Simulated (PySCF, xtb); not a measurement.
Si(Cl)(F)2(NCO) (CClF₂NOSi), SMILES F[Si](F)(Cl)N=C=O. Other conformers were not sampled.

Harmonic wavenumbers (cm⁻¹) from GFN2-xTB (xtb 6.7.1) at its own minimum, in rising order: 29, 56, 153, 161, 236, 238, 255, 493, 495, 520, 716, 878, 911, 1557, 2522.

Q: What does PBE-D3(BJ)/def2-SVP (PySCF 2.14.0) give at its own minimum? (The exact figures need the calculation; the answer reports its results.)

A: 36, 46, 205, 206, 290, 309, 318, 518, 583, 584, 684, 892, 969, 1512, 2421. Paired by order, the mean absolute difference is 49 cm⁻¹ and the zero-point energies are 13.2 and 13.7 kcal/mol.
